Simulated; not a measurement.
Ligand-field states of trans-NiH2(CO)2 (C₂H₂NiO₂) at its PBE-D4/def2-SVP geometry (relaxed as a singlet).

```xyz
7

Ni   -0.0005    0.0070    0.0056
H    -1.0670    0.4018   -0.9879
C    -1.2010   -0.8535    0.9510
O    -1.9895   -1.4235    1.5694
H     1.0660   -0.3869    0.9997
C     1.2010    0.8520   -0.9520
O     1.9909    1.4030   -1.5857
```

CASSCF(8,5) on the Ni 3d shell in def2-TZVP, averaged with equal weights over 10 triplets and 15 singlets, then SC-NEVPT2; no spin–orbit coupling. The space holds no ligand orbitals and no second d shell, so covalent complexes are described poorly. NEVPT2 shifts the excited states by 2.8 to 5.5 eV; shifts past about 1.5 eV mark a space that is too small, and such energies aren't to be trusted.

(1) Estimate the states' energies above the lowest.

## Answers

(1) 
```
     state  CASSCF (cm⁻¹)  NEVPT2 (cm⁻¹)
 triplet 1           6827          32322
 triplet 2           7892          34812
 triplet 3          13295          40782
 triplet 4          19215          47006
 triplet 5          37726          82100
 triplet 6          37741          81781
 triplet 7          39701          83900
 triplet 8          44822          86236
 triplet 9          53293          93781
triplet 10          54536          95236
 singlet 1              0              0
 singlet 2          22161          45030
 singlet 3          22221          46428
 singlet 4          26656          51895
 singlet 5          28110          53727
 singlet 6          53040          95173
 singlet 7          56029          97896
 singlet 8          56718          98860
 singlet 9          57591          98229
singlet 10          58153          98566
singlet 11          62204         105083
singlet 12          62340         104267
singlet 13          62787         104273
singlet 14          63264         105539
singlet 15          91104         126197
```
The lowest NEVPT2 state is a singlet. Hardware: 2 threads of Intel Xeon Platinum 8375C on a shared host. Wall time 74 s, peak host memory 0.78 GiB.
